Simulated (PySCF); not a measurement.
Q: What does the PBE0-D3(BJ)/def2-SVP structure of Ag(PMe3)(SMe), `C[S][Ag]<-[P](C)(C)C` look like in three dimensions? (Singlet state.)

A: 
```xyz
19
C4H12AgPS angstrom
Ag     0.129   -0.327   -1.436
P      0.158   -0.383    0.934
C      0.752   -1.953    1.659
C      1.214    0.878    1.734
C     -1.468   -0.140    1.736
H      0.735   -1.920    2.760
H      1.779   -2.147    1.317
H      0.116   -2.779    1.309
H      2.251    0.751    1.391
H      0.876    1.880    1.431
H      1.178    0.797    2.832
H     -1.882    0.832    1.433
H     -2.160   -0.924    1.396
H     -1.387   -0.174    2.834
S      0.156   -0.378   -3.766
C     -0.521    1.241   -4.270
H     -1.556    1.387   -3.927
H     -0.525    1.271   -5.370
H      0.092    2.081   -3.913
```

Orientation and origin are arbitrary. Atoms count from 1 in this order. S15 (sulfur bonded to Ag and C) is bent (angle 104.6°). All 3 C–P bonds measure 1.829 to 1.830 Å. P2 (phosphorus bonded to Ag and 3 C) is distorted tetrahedral (angles from 103.2° to 115.3°).

Bonds between heavy atoms (Å): Ag1–P2 2.371, Ag1–S15 2.330, P2–C3 1.829, P2–C4 1.830, P2–C5 1.829, S15–C16 1.827.

Method used: PySCF 2.14.0, PBE0-D3(BJ)/def2-SVP geometry optimisation, gas phase, def2 core potentials past Kr.

Point group: near Cs, missed by 0.11 Å at most; the miss may be what the optimiser left on a soft mode. Not checked by PBE0-D3(BJ)/def2-SVP frequencies.

Timing: the PBE0-D3(BJ)/def2-SVP geometry optimisation behind this (19 atoms in its input) took 3 min of wall time on one thread of Arm Neoverse V1, with a peak memory of 0.85 GiB. The host was shared with other jobs.
